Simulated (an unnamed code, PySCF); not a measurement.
System: sum formula Ga$_{2}$H$_{4}$Cl$_{2}$, net charge 0, singlet state. 
Structure (B3LYP-D3(BJ)/def2-TZVP (unnamed code) minimum search):
```xyz
8

Ga     1.6909    -0.0060     0.0038
Ga    -1.6909     0.0060    -0.0038
Cl     0.0060     1.6875     0.0019
H      2.2956    -0.0098     1.4327
H      2.3020    -0.0066    -1.4224
Cl    -0.0060    -1.6875    -0.0019
H     -2.3020     0.0066     1.4224
H     -2.2956     0.0098    -1.4327
```
Charge 0, spin multiplicity 1.

Quantity: vertical ionisation energy (to the doublet state of charge +1; each state is the SCF solution reached for its spin; for the doublet the Hartree-Fock reference is unstable and T1 is 0.017), in eV. Correlated levels leave the core frozen unless marked. UHF or UKS for open shells. Spin-orbit coupling is left out. The frozen core is the preceding noble-gas configuration, with the filled d and f shells of earlier blocks. Non-relativistic.  The program attaches cautions to a run behind CCSD/def2-SVPD: other roots.

| level | program | vertical ionisation energy (eV) |
|---|---|---|
| RI-HF/def2-TZVPPD | unnamed code | 10.75 |
| SVWN5/def2-TZVPD | unnamed code | 9.76 |
| BHLYP/def2-TZVPD | unnamed code | 10.72 |
| CAM-B3LYP/def2-TZVPD | unnamed code | 10.66 |
| RI-MP2/def2-TZVPPD | unnamed code | 11.74 |
| CCSD/def2-SVPD | unnamed code | 10.97 |

For comparison, minus the highest occupied orbital energy (PySCF): 11.57 eV at HF/def2-TZVPD, 7.88 eV at TPSSh/def2-TZVPD, 8.46 eV at PBE0/def2-TZVPD.
